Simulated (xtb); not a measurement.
xtb input:

```bash
xtb mol.xyz --gfn 2 --ohess tight --chrg -1 --uhf 0
```
mol.xyz:
```
5

B     -0.93086326    -0.14439703     0.01080248
N      0.44875579    -0.19904824    -0.01430327
H     -1.45762711     0.88795544    -0.02444490
H      1.06196475     0.57670997     0.06081235
H      0.94842959    -1.06482423    -0.01414163
```

Question: Which total energy does the run end on?

Answer: -5.69909 Eh (GFN2-xTB).
